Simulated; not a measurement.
Trial structure: H7NSi3 (intended: SMILES N1[SiH2][SiH2][SiH2]1), all coordinates scaled by 1.40.

```xyz
11

N     -2.0536    -0.0494     0.4857
Si    -0.4500     1.8823     0.2650
Si     1.8890     0.0753    -0.6664
Si    -0.4804    -1.8773    -0.2461
H     -2.2807    -0.2423     1.9172
H     -0.0823     2.7550     2.0930
H     -1.0601     3.1767    -1.2143
H      2.3849     0.3406    -2.6465
H      3.3715    -0.1288     0.7470
H     -1.1078    -2.7199    -2.0161
H     -0.1305    -3.2122     1.2816
```
Charge 0, spin multiplicity 1.

The numbers are results of PBE/def2-TZVP, restricted, not measurements.

After 15 energy evaluations the energy has fallen by 348.4 kcal/mol and the intended bonds are there. Against the start: Newly counted as bonds: N1–Si2 (2.52 → 1.76 Å), N1–Si4 (2.52 → 1.76 Å), N1–H5 (1.46 → 1.02 Å), Si2–Si3 (3.10 → 2.36 Å), Si2–H6 (2.06 → 1.50 Å), Si2–H7 (2.06 → 1.50 Å), Si3–Si4 (3.10 → 2.36 Å), Si3–H8 (2.06 → 1.50 Å), and likewise Si3–H9, Si4–H10 and Si4–H11. The end point (C2v): minimum.

Final geometry:
Bond lengths (Å): N1–Si2 1.756, N1–Si4 1.756, N1–H5 1.018, Si2–Si3 2.358, Si2–H6 1.502, Si2–H7 1.502, Si3–Si4 2.358, Si3–H8 1.496, Si3–H9 1.496, Si4–H10 1.502, Si4–H11 1.502; angles (°): Si2–N1–Si4 109.4, Si2–N1–H5 125.3, Si4–N1–H5 125.3, N1–Si2–Si3 87.9, N1–Si2–H6 113.5, N1–Si2–H7 113.5, Si3–Si2–H6 117.4, Si3–Si2–H7 117.5, H6–Si2–H7 106.5, Si2–Si3–Si4 74.9, Si2–Si3–H8 117.2, Si2–Si3–H9 117.2, Si4–Si3–H8 117.2, Si4–Si3–H9 117.2, H8–Si3–H9 109.7, N1–Si4–Si3 87.9, N1–Si4–H10 113.5, N1–Si4–H11 113.5, Si3–Si4–H10 117.5, Si3–Si4–H11 117.4, H10–Si4–H11 106.5.

Bonds are judged by distance (1.2 times the sum of covalent radii, 1.32 for bridging hydrogen, 1.5 where pieces are held stiffly; atoms across a flat four-ring of two O, N, S or halogen bridges, and doubly bridged s-block atoms, are not joined).
